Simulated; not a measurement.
Nudged elastic band run: BClH6O4

Input file:

```yaml
crystal:
  periodic: [false, false, false]
  atoms:
    - { symbol: B, position_ang: [-0.626306, -0.533351, 0.050607] }
    - { symbol: Cl, position_ang: [-1.735628, 0.92741, -0.460411] }
    - { symbol: O, position_ang: [0.382605, -0.839676, -0.906294] }
    - { symbol: O, position_ang: [-1.315139, -1.627246, 0.556729] }
    - { symbol: H, position_ang: [0.840279, 0.839318, 0.746148] }
    - { symbol: O, position_ang: [0.254602, 0.156939, 1.24472] }
    - { symbol: H, position_ang: [0.650621, 2.101798, -0.730403] }
    - { symbol: O, position_ang: [1.446418, 1.606674, -0.466319] }
    - { symbol: H, position_ang: [0.067749, -1.507363, -1.527107] }
    - { symbol: H, position_ang: [-2.174436, -1.379939, 0.916152] }
    - { symbol: H, position_ang: [0.844408, -0.535854, 1.585381] }
    - { symbol: H, position_ang: [1.364827, 0.791389, -1.009203] }
basis:
  gaussian: { orbitals: def2-SVP }
hamiltonian:
  xc: b3lyp
  dispersion: d4
neb:
  order_check: false
  images: 9
  f_tol: 0.03
  max_iterations: 58
  final_atoms:
    - { symbol: B, position_ang: [-0.0902469, -1.2587433, 0.03712145] }
    - { symbol: Cl, position_ang: [-0.1749144, 1.61753793, -2.22855208] }
    - { symbol: O, position_ang: [-0.0200378, -2.42994209, -0.65577894] }
    - { symbol: O, position_ang: [-1.26952029, -0.74473233, 0.46143786] }
    - { symbol: H, position_ang: [0.68932709, 1.06666676, 0.80959662] }
    - { symbol: O, position_ang: [1.09916948, -0.59792048, 0.32599866] }
    - { symbol: H, position_ang: [-0.19709622, 1.83764416, -0.93338562] }
    - { symbol: O, position_ang: [-0.04667314, 1.71768812, 0.86266535] }
    - { symbol: H, position_ang: [-0.89781671, -2.78160913, -0.85103525] }
    - { symbol: H, position_ang: [-1.17729828, 0.15427867, 0.82208442] }
    - { symbol: H, position_ang: [1.85773034, -1.00861852, -0.10759905] }
    - { symbol: H, position_ang: [0.22737682, 2.42784921, 1.45744657] }
  initial_path:
    images:
      - { positions_ang: [[-0.626306, -0.533351, 0.050607], [-1.735628, 0.92741, -0.460411], [0.382605, -0.839676, -0.906294], [-1.315139, -1.627246, 0.556729], [0.840279, 0.839318, 0.746148], [0.254602, 0.156939, 1.24472], [0.650621, 2.101798, -0.730403], [1.446418, 1.606674, -0.466319], [0.067749, -1.507363, -1.527107], [-2.174436, -1.379939, 0.916152], [0.844408, -0.535854, 1.585381], [1.364827, 0.791389, -1.009203]] }
      - { positions_ang: [[-0.60408642, -0.62484364, 0.00847439], [-1.52442666, 0.87393392, -0.6816342], [0.29812563, -1.07827957, -0.90095837], [-1.38496051, -1.50421052, 0.55259183], [0.83425796, 0.85426955, 0.74968325], [0.36736569, 0.05331891, 1.15073174], [0.51514385, 2.05155066, -0.67624819], [1.29848246, 1.7181804, -0.26736889], [-0.08292833, -1.74846365, -1.43429037], [-2.10895913, -1.15703302, 0.95313234], [0.99380966, -0.56140801, 1.3273863], [1.3981758, 1.12308396, -0.78149983]] }
      - { positions_ang: [[-0.58186683, -0.71633628, -0.03365821], [-1.31322532, 0.82045785, -0.90285741], [0.21364626, -1.31688314, -0.89562274], [-1.45478201, -1.38117504, 0.54845467], [0.82823691, 0.8692211, 0.7532185], [0.48012938, -0.05030118, 1.05674347], [0.37966671, 2.00130333, -0.62209337], [1.15054691, 1.82968681, -0.06841877], [-0.23360567, -1.9895643, -1.34147375], [-2.04348227, -0.93412703, 0.99011267], [1.14321133, -0.58696203, 1.0693916], [1.4315246, 1.45477891, -0.55379666]] }
      - { positions_ang: [[-0.55964725, -0.80782892, -0.07579082], [-1.10202398, 0.76698177, -1.12408061], [0.12916689, -1.5554867, -0.89028711], [-1.52460352, -1.25813956, 0.5443175], [0.82221587, 0.88417265, 0.75675375], [0.59289308, -0.15392127, 0.96275521], [0.24418956, 1.95105599, -0.56793856], [1.00261137, 1.94119321, 0.13053134], [-0.384283, -2.23066496, -1.24865712], [-1.9780054, -0.71122105, 1.02709301], [1.29261299, -0.61251604, 0.8113969], [1.4648734, 1.78647387, -0.32609349]] }
      - { positions_ang: [[-0.53742767, -0.89932156, -0.11792343], [-0.89082264, 0.71350569, -1.34530381], [0.04468753, -1.79409027, -0.88495148], [-1.59442503, -1.13510408, 0.54018034], [0.81619482, 0.89912421, 0.760289], [0.70565677, -0.25754136, 0.86876695], [0.10871242, 1.90080866, -0.51378374], [0.85467582, 2.05269962, 0.32948145], [-0.53496034, -2.47176561, -1.1558405], [-1.91252853, -0.48831506, 1.06407335], [1.44201466, -0.63807005, 0.5534022], [1.4982222, 2.11816882, -0.09839032]] }
      - { positions_ang: [[-0.51520809, -0.9908142, -0.16005603], [-0.6796213, 0.66002961, -1.56652702], [-0.03979184, -2.03269384, -0.87961585], [-1.66424654, -1.01206861, 0.53604317], [0.81017378, 0.91407576, 0.76382425], [0.81842046, -0.36116145, 0.77477868], [-0.02676473, 1.85056132, -0.45962893], [0.70674028, 2.16420602, 0.52843157], [-0.68563767, -2.71286626, -1.06302387], [-1.84705167, -0.26540908, 1.10105368], [1.59141632, -0.66362407, 0.29540749], [1.531571, 2.44986378, 0.12931285]] }
      - { positions_ang: [[-0.43021585, -1.04440002, -0.12062053], [-0.57867992, 0.85153128, -1.69893203], [-0.03584103, -2.11214349, -0.83484847], [-1.58530129, -0.95860135, 0.52112211], [0.78600444, 0.94459396, 0.77297873], [0.87457026, -0.40851325, 0.68502268], [-0.06083103, 1.84797789, -0.55438027], [0.5560576, 2.07490244, 0.59527832], [-0.72807348, -2.72661483, -1.02062615], [-1.71310099, -0.18147153, 1.04525983], [1.64467913, -0.73262296, 0.21480618], [1.27073216, 2.44546087, 0.39493959]] }
      - { positions_ang: [[-0.34522361, -1.09798584, -0.08118504], [-0.47773854, 1.04303294, -1.83133704], [-0.03189023, -2.19159314, -0.79008109], [-1.50635604, -0.9051341, 0.50620105], [0.7618351, 0.97511216, 0.7821332], [0.93072007, -0.45586506, 0.59526668], [-0.09489733, 1.84539446, -0.64913161], [0.40537491, 1.98559886, 0.66212508], [-0.77050929, -2.74036341, -0.97822842], [-1.57915031, -0.09753398, 0.98946598], [1.69794193, -0.80162185, 0.13420488], [1.00989332, 2.44105795, 0.66056634]] }
      - { positions_ang: [[-0.26023138, -1.15157166, -0.04174954], [-0.37679716, 1.2345346, -1.96374205], [-0.02793942, -2.27104279, -0.7453137], [-1.42741079, -0.85166684, 0.49127999], [0.73766577, 1.00563036, 0.79128767], [0.98686987, -0.50321686, 0.50551067], [-0.12896362, 1.84281102, -0.74388295], [0.25469223, 1.89629528, 0.72897184], [-0.81294509, -2.75411198, -0.9358307], [-1.44519964, -0.01359643, 0.93367213], [1.75120474, -0.87062074, 0.05360357], [0.74905449, 2.43665504, 0.92619308]] }
      - { positions_ang: [[-0.17523914, -1.20515748, -0.00231405], [-0.27585578, 1.42603627, -2.09614707], [-0.02398861, -2.35049244, -0.70054632], [-1.34846554, -0.79819958, 0.47635892], [0.71349643, 1.03614856, 0.80044215], [1.04301968, -0.55056867, 0.41575467], [-0.16302992, 1.84022759, -0.83863429], [0.10400955, 1.8069917, 0.7958186], [-0.8553809, -2.76786056, -0.89343297], [-1.31124896, 0.07034112, 0.87787828], [1.80446754, -0.93961963, -0.02699774], [0.48821565, 2.43225212, 1.19181983]] }
      - { positions_ang: [[-0.0902469, -1.2587433, 0.03712145], [-0.1749144, 1.61753793, -2.22855208], [-0.0200378, -2.42994209, -0.65577894], [-1.26952029, -0.74473233, 0.46143786], [0.68932709, 1.06666676, 0.80959662], [1.09916948, -0.59792048, 0.32599866], [-0.19709622, 1.83764416, -0.93338562], [-0.04667314, 1.71768812, 0.86266535], [-0.89781671, -2.78160913, -0.85103525], [-1.17729828, 0.15427867, 0.82208442], [1.85773034, -1.00861852, -0.10759905], [0.22737682, 2.42784921, 1.45744657]] }
```

Launched with:

```bash
$ dft run input.yaml --threads 2 --pin off --max-ram 3072MiB --backend cpu --events-out ev --progress --plain --runs-dir out
```

Output, in part (warnings, iteration lines, the closing report on the highest movable image, with atoms numbered from 0):

```
NEB end point (image 0): max|allowed force component| = 1.859e-2 eV/Å (the criterion of neb.relax_end_points is 1.000e-2)
NEB end point (image 10): max|allowed force component| = 2.596e-2 eV/Å (the criterion of neb.relax_end_points is 1.000e-2)
NEB iter   1: max|band force component| = 3.551e1 eV/Å  barrier→ = 7.6087 eV  barrier← = 8.0126 eV  Δτ_max = 0.1981 Å  (297 SCF iters)
NEB iter   2: max|band force component| = 2.878e0 eV/Å  barrier→ = 0.8289 eV  barrier← = 1.2328 eV  Δτ_max = 0.2000 Å  (282 SCF iters)
NEB iter   3: max|band force component| = 1.885e0 eV/Å  barrier→ = 0.5949 eV  barrier← = 0.9987 eV  Δτ_max = 0.1912 Å  (255 SCF iters)
NEB iter   4: max|band force component| = 1.388e0 eV/Å  barrier→ = 0.4419 eV  barrier← = 0.8458 eV  Δτ_max = 0.2000 Å  (259 SCF iters)
NEB iter   5: max|band force component| = 1.005e0 eV/Å  barrier→ = 0.4064 eV  barrier← = 0.8103 eV  Δτ_max = 0.1996 Å  (267 SCF iters)
NEB iter   6: max|band force component| = 7.195e-1 eV/Å  barrier→ = 0.3863 eV  barrier← = 0.7901 eV  Δτ_max = 0.1182 Å  (261 SCF iters)
NEB iter   7: max|band force component| = 6.490e-1 eV/Å  barrier→ = 0.3720 eV  barrier← = 0.7758 eV  Δτ_max = 0.1946 Å  (268 SCF iters)
NEB iter   8: max|band force component| = 6.800e-1 eV/Å  barrier→ = 0.3368 eV  barrier← = 0.7406 eV  Δτ_max = 0.1007 Å  (265 SCF iters)
NEB iter   9: max|band force component| = 4.986e-1 eV/Å  barrier→ = 0.2945 eV  barrier← = 0.6983 eV  CI = image 5  Δτ_max = 0.0975 Å  (262 SCF iters)
NEB iter  10: max|band force component| = 3.704e-1 eV/Å  barrier→ = 0.3210 eV  barrier← = 0.7248 eV  CI = image 5  Δτ_max = 0.2000 Å  (267 SCF iters)
NEB iter  11: max|band force component| = 5.270e-1 eV/Å  barrier→ = 0.3927 eV  barrier← = 0.7965 eV  CI = image 5  Δτ_max = 0.1007 Å  (257 SCF iters)
NEB iter  12: max|band force component| = 4.132e-1 eV/Å  barrier→ = 0.4098 eV  barrier← = 0.8136 eV  CI = image 5  Δτ_max = 0.0567 Å  (265 SCF iters)
NEB iter  13: max|band force component| = 1.600e-1 eV/Å  barrier→ = 0.3971 eV  barrier← = 0.8009 eV  CI = image 5  Δτ_max = 0.0872 Å  (264 SCF iters)
NEB iter  14: max|band force component| = 1.322e-1 eV/Å  barrier→ = 0.3890 eV  barrier← = 0.7928 eV  CI = image 5  Δτ_max = 0.0793 Å  (267 SCF iters)
NEB iter  15: max|band force component| = 1.243e-1 eV/Å  barrier→ = 0.3834 eV  barrier← = 0.7872 eV  CI = image 5  Δτ_max = 0.0389 Å  (264 SCF iters)
NEB iter  16: max|band force component| = 7.326e-2 eV/Å  barrier→ = 0.3809 eV  barrier← = 0.7848 eV  CI = image 5  Δτ_max = 0.0334 Å  (261 SCF iters)
NEB iter  17: max|band force component| = 4.949e-2 eV/Å  barrier→ = 0.3792 eV  barrier← = 0.7830 eV  CI = image 5  Δτ_max = 0.0397 Å  (225 SCF iters)
NEB iter  18: max|band force component| = 5.481e-2 eV/Å  barrier→ = 0.3774 eV  barrier← = 0.7813 eV  CI = image 5  Δτ_max = 0.0198 Å  (250 SCF iters)
NEB iter  19: max|band force component| = 3.285e-2 eV/Å  barrier→ = 0.3765 eV  barrier← = 0.7804 eV  CI = image 5  Δτ_max = 0.0198 Å  (237 SCF iters)
NEB iter  20: max|band force component| = 2.916e-2 eV/Å  barrier→ = 0.3754 eV  barrier← = 0.7793 eV  CI = image 5  Δτ_max = 0.0198 Å  (244 SCF iters)
NEB iter  21: max|band force component| = 4.198e-2 eV/Å  barrier→ = 0.3745 eV  barrier← = 0.7784 eV  CI = image 5  Δτ_max = 0.0198 Å  (31 SCF iters)
NEB iter  22: max|band force component| = 3.684e-2 eV/Å  barrier→ = 0.3735 eV  barrier← = 0.7773 eV  CI = image 5  Δτ_max = 0.0198 Å  (251 SCF iters)
NEB iter  23: max|band force component| = 3.407e-2 eV/Å  barrier→ = 0.3726 eV  barrier← = 0.7765 eV  CI = image 5  Δτ_max = 0.0198 Å  (254 SCF iters)
NEB iter  24: max|band force component| = 3.414e-2 eV/Å  barrier→ = 0.3718 eV  barrier← = 0.7757 eV  CI = image 5  Δτ_max = 0.0198 Å  (249 SCF iters)
NEB iter  25: max|band force component| = 3.752e-2 eV/Å  barrier→ = 0.3711 eV  barrier← = 0.7750 eV  CI = image 5  Δτ_max = 0.0198 Å  (253 SCF iters)
NEB iter  26: max|band force component| = 3.539e-2 eV/Å  barrier→ = 0.3706 eV  barrier← = 0.7745 eV  CI = image 5  Δτ_max = 0.0198 Å  (245 SCF iters)
NEB iter  27: max|band force component| = 3.228e-2 eV/Å  barrier→ = 0.3703 eV  barrier← = 0.7742 eV  CI = image 5  Δτ_max = 0.0198 Å  (236 SCF iters)
NEB iter  28: max|band force component| = 3.398e-2 eV/Å  barrier→ = 0.3701 eV  barrier← = 0.7739 eV  CI = image 5  Δτ_max = 0.0198 Å  (239 SCF iters)
NEB iter  29: max|band force component| = 3.746e-2 eV/Å  barrier→ = 0.3699 eV  barrier← = 0.7737 eV  CI = image 5  Δτ_max = 0.0198 Å  (237 SCF iters)
NEB iter  30: max|band force component| = 4.091e-2 eV/Å  barrier→ = 0.3698 eV  barrier← = 0.7736 eV  CI = image 5  Δτ_max = 0.0198 Å  (236 SCF iters)
NEB iter  31: max|band force component| = 3.398e-2 eV/Å  barrier→ = 0.3697 eV  barrier← = 0.7735 eV  CI = image 5  Δτ_max = 0.0198 Å  (240 SCF iters)
NEB iter  32: max|band force component| = 3.601e-2 eV/Å  barrier→ = 0.3696 eV  barrier← = 0.7735 eV  CI = image 5  Δτ_max = 0.0099 Å  (241 SCF iters)
NEB iter  33: max|band force component| = 3.045e-2 eV/Å  barrier→ = 0.3696 eV  barrier← = 0.7734 eV  CI = image 5  Δτ_max = 0.0099 Å  (201 SCF iters)
NEB iter  34: max|band force component| = 2.796e-2 eV/Å  barrier→ = 0.3696 eV  barrier← = 0.7734 eV  CI = image 5  Δτ_max = 0.0000 Å  (448 SCF iters)
Total energy: -21479.33577600 eV, -789.3510305513 hartree
Atom 0 at    -0.332389    -1.017972     0.058506 Å, force     0.000359     0.001270    -0.001769 eV/Å
Atom 1 at    -0.856414     0.765559    -1.527493 Å, force     0.000368    -0.000629     0.001460 eV/Å
Atom 2 at     0.004003    -2.124701    -0.663732 Å, force    -0.000352     0.000055     0.000140 eV/Å
Atom 3 at    -1.479071    -0.867875     0.790015 Å, force    -0.000526     0.001138     0.001985 eV/Å
Atom 4 at     0.869209     0.777376     0.659841 Å, force     0.001099    -0.003104     0.000276 eV/Å
Atom 5 at     0.899509    -0.396236     0.602576 Å, force    -0.001057     0.000068    -0.000595 eV/Å
Atom 6 at    -0.015856     1.836301    -0.255535 Å, force    -0.002515    -0.000497    -0.003956 eV/Å
Atom 7 at     0.629090     1.990152     0.543326 Å, force     0.001529     0.002963     0.004373 eV/Å
Atom 8 at    -0.777104    -2.612080    -0.951453 Å, force     0.000606    -0.000540    -0.000514 eV/Å
Atom 9 at    -1.987861    -0.113845     0.461819 Å, force     0.000357    -0.000502    -0.000876 eV/Å
Atom 10 at     1.664361    -0.717472     0.100543 Å, force     0.000224     0.000113     0.000334 eV/Å
Atom 11 at     1.382523     2.480892     0.181585 Å, force    -0.000092    -0.000335    -0.000858 eV/Å
Dipole moment:     0.747257     0.203695     0.185155 e Å
```

The run converged. The band force fell under the threshold earlier too, but the program's further tests of the path sent the band on. A vibrational analysis at the climbing image gives one clearly imaginary mode, 396i cm⁻¹: a first-order saddle point. The orbitals stay closed-shell, which can raise the energy where a bond breaks towards radicals; this wasn't checked here.

Final band (atoms are numbered from 1 in the order of the input):

```
image  path coordinate (Å)  energy (kcal/mol)  B1–Cl2 (Å)  H5–O6 (Å)  H7–O8 (Å)
    0                 0.00                0.0        1.90       1.03       0.97
    1                 1.05                1.1        1.94       1.02       0.98
    2                 2.10                2.4        1.96       1.02       0.98
    3                 3.15                3.6        1.97       1.02       0.98
    4                 4.20                4.3        1.99       1.02       0.99
    5                 5.25                8.5        2.44       1.18       1.04
    6                 6.03               -2.7        3.02       1.62       1.48
    7                 6.81               -6.7        3.50       1.77       1.65
    8                 7.58               -7.0        3.64       1.76       1.69
    9                 8.36               -8.4        3.69       1.76       1.74
   10                 9.13               -9.3        3.66       1.78       1.81
```

The run took 16 min on 2 threads of AMD EPYC 7R43 64-Core Processor (Zen 3), on a shared host, peak memory 0.31 GiB.
